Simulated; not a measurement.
C2H6F2Si can be A, `C[Si](C)(F)F`, or B, `FC(F)C[SiH3]`.

Isolated molecules relaxed with PBE0-D4/def2-TZVP; ΔE leaves out vibrations. CCSD(T)/CBS adds triple-zeta CCSD(T) − MP2 to the extrapolated MP2 energy (def2 sets, frozen cores). Functionals use def2-TZVPP. B3LYP here is the variant with VWN-RPA as its local correlation; programs differ in this. Each species was taken in one conformer, which may not be the lowest.

(1) Which isomer does CCSD(T)/CBS put lower? Give the gap. (Best estimate.)

(2) Give E(B) − E(A) in kcal/mol with PBE0-D4, PBE-D4, MP2/def2-TZVPP, B3LYP-D4, HF/def2-TZVPP, ωB97M-V, CCSD(T)/def2-TZVPP. (Best estimate.)

(3) Does the order hold for the free energy at 298.15 K (harmonic terms from PBE0-D4)? (Best estimate.)

Largest T1 diagnostic: 0.011.

## Answers

(1) The program gave: A, by 115.3 kcal/mol.

(2) The calculation gave: PBE0-D4 109.6, PBE-D4 107.0, MP2/def2-TZVPP 117.3, B3LYP-D4 111.7, HF/def2-TZVPP 112.5, ωB97M-V 112.3, CCSD(T)/def2-TZVPP 112.6. None reverses the order clearly.

(3) Computed: Yes: G(B) − G(A) = +112.3 kcal/mol, for one conformer each.

From PBE to PBE0 (25 % exact exchange), in def2-TZVPP and without D4, E(B) − E(A) moves by +2.7 kcal/mol. At CCSD(T), def2-SVP lies −17.8 kcal/mol from the extrapolated value and def2-TZVPP −2.7 kcal/mol.

Wall-clock times of runs on species here (11 atoms): PBE-D4/def2-TZVPP single point (2 runs), 2 to 2.3 s each; CCSD(T)/def2-SVP single point (2 runs), 4 to 4.8 s each; wB97M-V/def2-TZVPP single point (2 runs), 8.5 to 10 s each; CCSD(T)/def2-TZVPP single point (2 runs), 2.1 to 2.7 min each. They ran on 4 threads of Arm Neoverse V2. The hosts were shared, and the program was a development build.
